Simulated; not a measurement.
Reactions of C2H9GeN, SMILES `CN[CH2][GeH3]`.

Calculated with an electronic-structure code (gas phase, PBE0-D4/def2-TZVP geometries, no zero-point term in ΔE). CCSD(T)/CBS is the MP2 limit (def2-TZVPP, def2-QZVPP) plus CCSD(T) − MP2 in def2-TZVPP, frozen cores. This one scheme is used for every species. DFT in def2-TZVPP. For Ga, Ge outer-core shells are correlated without core-valence functions, which leaves a few kJ/mol of doubt a bond. Scalar relativity is left out up to krypton. One conformer a species, not always the lowest.

| reaction | PBE0-D4 (kJ/mol) | ωB97M-V (kJ/mol) |
| --- | --- | --- |
| `CN[CH2][GeH3]` + H₂O → `[OH][GeH3]` + `CNC` | -37 | -42 |
| `CN[CH2][GeH3]` + `NC(=O)[SiH2]Cl` → `CNC(=O)[SiH2]Cl` + `N[CH2][GeH3]` | -6 | -5 |
| `CN[CH2][GeH3]` + `NB(O)F` → `OB(F)[NH][GeH3]` + `CNC` | -32 | -35 |
| `CN[CH2][GeH3]` + `CC#CO` → `CC#C[O][GeH3]` + `CNC` | -54 | -57 |
| `CN[CH2][GeH3]` + CH₃OH → `CNCOC` + GeH₄ | 17 | 15 |
| `CN[CH2][GeH3]` + `CC#CS` → `CC#C[S][GeH3]` + `CNC` | -75 | -71 |
| `CN[CH2][GeH3]` + `[GaH3]` → `[GaH2][CH2][GeH3]` + CH₃NH₂ | -75 | -73 |
| `CN[CH2][GeH3]` + H–F → `F[CH2][GeH3]` + CH₃NH₂ | 34 | 30 |
| `CN[CH2][GeH3]` + `C[SiH](N)N` → `CN[SiH](C)N` + `N[CH2][GeH3]` | 13 | 14 |
| `CN[CH2][GeH3]` + `F[SiH2][AlH2]` → `F[SiH2][AlH][GeH3]` + `CNC` | -63 | -53 |

(1) Give the CCSD(T)/CBS values in the same order. (An estimate is asked.)

Largest T1 diagnostic: 0.015, for `NC(=O)[SiH2]Cl`.

Results:

(1) The calculation gave: -34, -6, -34, -55, 24, -69, -83, 42, 15, -54 kJ/mol.

Wall times of runs on species here (2 to 15 atoms): PBE0-D4/def2-TZVPP single point (25 runs), 0.15 to 4.1 s each on 2 to 4 threads, plus one NVIDIA H100 GPU for one of the runs; PBE0-D4/def2-TZVP vibrational analysis (17 runs), 0.8 s to 2.6 min each on 2 to 4 threads. They ran on various AMD EPYC, Arm Neoverse and Intel Xeon processors (where recorded). Some hosts and some GPUs were shared, and the program was a development build.
